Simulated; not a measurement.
Kinetic energies: the exact non-interacting value of the Kohn-Sham orbitals and orbital-free approximations, as 100 (|E| - |E exact|)/|E exact|, negative where the magnitude is too small. Species: Ra [Rn] 7s2; Cs [Xe] 6s1; Si12+ [He]; Fr [Rn] 7s1; Au+ [Xe] 4f14 5d10. All-electron calculation, non-relativistic Kohn-Sham, exchange-only PBE, spin-polarised, spherical densities, point nucleus. Program: a radial shooting solver on a logarithmic mesh with Libxc functionals. Every spin shell is full or empty, so the densities are truly spherical. Functionals are evaluated on that one density, not self-consistently.

\begin{tabular}{lrrrrr}
functional & Ra & Cs & Si12+ & Fr & Au+ \\ \hline
exact (hartree) & 23092.7 & 7553.11 & 187.192 & 22474.3 & 17864.1 \\
Thomas-Fermi & -4.46 & -5.17 & -8.52 & -4.48 & -4.65 \\
von Weizsacker & -65.72 & -59.72 & 0.00 & -65.59 & -64.44 \\
TF + vW/9 & -0.65 & -0.69 & +2.59 & -0.65 & -0.70 \\
TF + vW/5 & +2.39 & +2.89 & +11.48 & +2.40 & +2.47 \\
LC94 & +0.04 & +0.05 & +2.10 & +0.04 & +0.01 \\
APBEK & +0.06 & +0.09 & +1.95 & +0.06 & +0.04 \\
Perdew 92 & -0.64 & -0.69 & +2.62 & -0.65 & -0.69 \\
Thakkar & -0.79 & -0.63 & +2.31 & -0.79 & -0.79 \\
Pearson & -0.79 & -0.91 & -2.46 & -0.80 & -0.85 \\
LKT & +15.36 & +18.47 & +62.38 & +15.43 & +15.98 \\
Ernzerhof & -0.45 & -0.43 & +6.48 & -0.45 & -0.48 \\
\end{tabular}

Cost: 5 timed runs behind this took 0.1 to 0.45 s of wall time each (median 0.43 s), on one thread (processor not recorded).
